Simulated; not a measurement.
Family: M@Si12 hexagonal prisms. Gas-phase values, no solvent. Each species was relaxed from one start; no search for lower structures was made at this level. Multiplicities of some members were assumed. In the def2 sets, heavy atoms carry core potentials.

The LUMO from two functionals at the same geometries (r2SCAN-D4/def2-SVP), both: PBE-D3(BJ)/def2-TZVP and PBE0-D3(BJ)/def2-TZVP.

```tsv
species	PBE-D3(BJ)/def2-TZVP (eV)	PBE0-D3(BJ)/def2-TZVP (eV)
M = W (W@Si12)	-4.29	-3.43
M = Ru (Ru@Si12)	-3.87	-3.30
M = Os (Os@Si12)	-3.82	-3.24
```

Over these rows, drawn at random from the members with no instability flagged (it was tested for open shells, ions and some series alone), PBE minus PBE0-D3(BJ): mean -0.67 eV, from -0.86 eV to -0.57 eV.
